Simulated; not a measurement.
Calculated with an electronic-structure code (gas phase, PBE0-D4/def2-TZVP geometries, no zero-point term in ΔE). CCSD(T)/CBS adds triple-zeta CCSD(T) − MP2 to the extrapolated MP2 energy (def2 sets, frozen cores). Functionals use def2-TZVPP. B3LYP here is the variant with VWN-RPA as its local correlation; programs differ in this. Each species was taken in one conformer, which may not be the lowest.

Reaction (ligand exchange at the Si–N bond): `NN([SiH3])[SiH3]` + `NC(O)O` → `OC(O)N[SiH3]` + `NN[SiH3]`

Problem. Is it downhill or uphill in electronic energy at CCSD(T)/CBS, and by how much? (An estimate is asked.)

Solution. Computed: Uphill: ΔE = +17.4 kJ/mol.

Problem. What do these levels give: PBE-D4, B2PLYP, PBE, B3LYP, HF/def2-TZVPP, SCS-MP2/def2-TZVPP, CCSD/def2-TZVPP, CCSD(T)/def2-TZVPP, HF/def2-QZVPP, SCS-MP2/def2-QZVPP, HF/CBS(def2), MP2/CBS(def2)? (An estimate is asked.)

Solution. The calculation gave: PBE-D4 15.0, B2PLYP 14.6, PBE 12.8, B3LYP 11.1, HF/def2-TZVPP 10.6, SCS-MP2/def2-TZVPP 18.2, CCSD/def2-TZVPP 16.9, CCSD(T)/def2-TZVPP 18.6, HF/def2-QZVPP 10.8, SCS-MP2/def2-QZVPP 17.6, HF/CBS(def2) 10.8, MP2/CBS(def2) 17.7 kJ/mol.

Largest T1 diagnostic among the species: 0.011.

In def2-TZVPP, CCSD(T) changes the Hartree–Fock value by +8.0 kJ/mol (the triples alone add +1.6 kJ/mol) and MP2 changes it by +8.3 kJ/mol. The D4 term adds +3.6 kJ/mol with B3LYP and +1.8 kJ/mol with PBE0; it sums over pairs of atoms, weighted by their polarisabilities, and B3LYP, whose exchange is more repulsive, gets the larger term.

Wall-clock times of runs on species here (9 to 12 atoms): PBE-D4/def2-TZVPP single point (4 runs), 1.4 to 2.9 s each; MP2/def2-QZVPP single point (4 runs), 10 to 34 s each; PBE0-D4/def2-TZVP relaxation (4 runs), 16 to 76 s each; PBE0-D4/def2-TZVP vibrational analysis (3 runs), 46 to 92 s each. They ran on 2 to 4 threads of various Arm Neoverse and Intel Xeon processors (where recorded). Some hosts were shared, so the times are rough. The program was a development build.
